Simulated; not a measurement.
Results of a calculation; reference values are marked as such.
Isoelectronic series with 85 electrons, all held in the configuration [Hg] 6p5, which need not be the ground one along the series. Level of theory: Dirac Kohn-Sham, BLYP, spin-unpolarised, spherical densities, finite nucleus; open shells fill j = l - 1/2 first; Fermi nuclear charge, rms radius of each element as measured or else 0.836 A^(1/3) + 0.57 fm (a radial shooting solver on a logarithmic mesh with Libxc functionals). Total energies (hartree) and orbital eigenvalues (eV):

ion    E (hartree)      6p3/2      6p1/2      6s1/2
At     -22920.7090    -5.6225    -8.5627   -18.9080
Np8+   -28847.5953  -113.2306  -127.0972  -148.4471
Md16+  -35730.9692  -285.3186  -319.0320  -351.5615
Mt24+  -43724.1443  -513.9147  -581.2909  -625.3905
Ts32+  -53064.1536  -797.1828  -919.9457  -975.4210

Run times: 5 timed runs behind this took 0.23 to 0.24 s of wall time each (median 0.23 s), on one thread (processor not recorded).
